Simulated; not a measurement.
The numbers below are computed, except where a source is named.
K III, 17 electrons, occupied as [He] 2s2 2p5.5 3s2 3p5 3d0.5 (fractional occupations, a model configuration). Code: a radial shooting solver on a logarithmic mesh with Libxc functionals. Model: non-relativistic Kohn-Sham, HCTH/407, spin-polarised, spherical densities, point nucleus; open shells are filled with parallel spins first.

X-ray form factor f0, the Fourier transform of the density (f0(0) = 17):

sin(theta)/lambda (1/angstrom),f0 (electrons)
0.05,16.707
0.1,15.891
0.15,14.711
0.2,13.360
0.25,12.007
0.3,10.772
0.4,8.846
0.5,7.611
0.6,6.819
0.8,5.712
1,4.701
1.25,3.555
1.5,2.684
2,1.738

The calculation behind this took 0.1 s (wall time) on one thread (processor not recorded).
